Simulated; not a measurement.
Reactions of BFH₄OSi, SMILES `OB(F)[SiH3]`.

Calculated with an electronic-structure code (gas phase, PBE0-D4/def2-TZVP geometries, no zero-point term in ΔE). CCSD(T)/CBS is the MP2 limit (def2-TZVPP, def2-QZVPP) plus CCSD(T) − MP2 in def2-TZVPP, frozen cores. This one scheme is used for every species. Functionals use def2-TZVPP. B3LYP here is the variant with VWN-RPA as its local correlation; programs differ in this. For Ge outer-core shells are correlated without core-valence functions, which leaves a few kJ/mol of doubt a bond. Scalar relativity is left out up to krypton. Each species was taken in one conformer, which may not be the lowest.

```tsv
reaction	CCSD(T)/CBS(def2) (kcal/mol)
`OB(F)[SiH3]` + `FC#[C][GeH2][SiH3]` → `FC#C[SiH3]` + `O[B](F)[GeH2][SiH3]`	-9.1
`OB(F)[SiH3]` + `NB(O)Cl` → `NB(O)F` + `OB([SiH3])Cl`	?
`OB(F)[SiH3]` + `CB(F)[SiH3]` → `OB[SiH3]` + `CB(F)[SiH2]F`	?
`OB(F)[SiH3]` + `C=O` → `O=CB(O)[SiH3]` + H–F	32.8
`OB(F)[SiH3]` + `CNCS` → `CNCS[SiH3]` + `OBF`	-22.4
`OB(F)[SiH3]` + `C[O][Ge]([F])([SH])[Cl]` → `CO[SiH2]B(O)F` + `[F][GeH]([SH])[Cl]`	-11.3
`OB(F)[SiH3]` + `FCC[SiH2]Cl` → `[SiH3]CC[SiH2]Cl` + `OB(F)F`	?
`OB(F)[SiH3]` + `[SiH3]OB(Cl)Cl` → `OB(F)[SiH2][SiH3]` + `OB(Cl)Cl`	19.0
`OB(F)[SiH3]` + `COC(C)(F)F` → `FB(F)[SiH3]` + `COC(C)(O)F`	-3.2
```

Problem. Fill in the missing values. (An estimate is asked.)

Solution. The calculation gave: `OB(F)[SiH3]` + `NB(O)Cl` → `NB(O)F` + `OB([SiH3])Cl`: +1.4 kcal/mol; `OB(F)[SiH3]` + `CB(F)[SiH3]` → `OB[SiH3]` + `CB(F)[SiH2]F`: +6.0 kcal/mol; `OB(F)[SiH3]` + `FCC[SiH2]Cl` → `[SiH3]CC[SiH2]Cl` + `OB(F)F`: -55.1 kcal/mol.

Largest T1 diagnostic: 0.016, for `O=CB(O)[SiH3]`.

Wall times of runs on species here (2 to 14 atoms): PBE0-D4/def2-TZVPP single point (28 runs), 0.15 to 8.1 s each on 2 to 4 threads, plus one NVIDIA H100 GPU for 3 of the runs; PBE0-D4/def2-TZVP vibrational analysis (18 runs), 1.2 s to 9.3 min each on 2 to 4 threads. They ran on various AMD EPYC, Arm Neoverse and Intel Xeon processors (where recorded). Some hosts and some GPUs were shared with other jobs. The program was a development build.
